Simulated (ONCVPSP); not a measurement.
## Building the ONCV potential for barium (LDA (Perdew-Wang 92), fully relativistic).

ONCVPSP 4.0.1 input, shortened (lines: element, Z, core and valence counts, functional; n l f; lmax; l rc ep ncon nbas qcut; lloc lpopt rc5 dvloc0; l nproj debl; icmod fcfact rcfact), LDA (Perdew-Wang 92), fully relativistic:

```
  Ba 56.00    9    3  -001012      upf
    1    0    2.00
    2    0    2.00
    2    1    6.00
    3    0    2.00
    3    1    6.00
    3    2   10.00
    4    0    2.00
    4    1    6.00
    4    2   10.00
    5    0    2.00
    5    1    6.00
    6    0    1.00
    2
    0    3.05    0.00    4    8    5.20
    1    2.55    0.00    5    8    4.50
    2    2.85    0.30    4    7    3.70
    4    5    2.45    0.00
    0    2    0.80
    1    3    0.90
    2    2    1.20
    1    0.15    0.00
```

Open shells are filled in proportion to 2j + 1.

In the d channel the program set the typed energies aside and used 0.050, 1.250 Ha (j = l + 1/2; the other j can differ).

Problem. Estimate the cutoffs (Ha) at which the residual kinetic energy of the hardest occupied pseudo-wave falls to 1 and 0.1 mHa per electron.

Solution. 8.3 Ha and 17 Ha.

Problem. What does a ghost test show?

Solution. No bound ghost flagged; no localised positive-energy state flagged.

Problem. Which valence shell sets the plane-wave cutoff?

Solution. 5p: 8 Ha for 1 mHa per electron, against 7 Ha for 5s.

Problem. Tests: 5s2 5p6 6s2; 5s2 5p6 6s0; 5s2 5p6 6s1.5; 5s2 5p6 5d1 6s0. Which has the largest error in its energy relative to the reference configuration, and how large is it?

Solution. 5s2 5p6 5d1 6s0, with -4.5 meV (all-electron minus pseudo) on +0.73 eV.

Timing: the ONCVPSP run behind this took 9.3 s on one thread (processor not recorded).
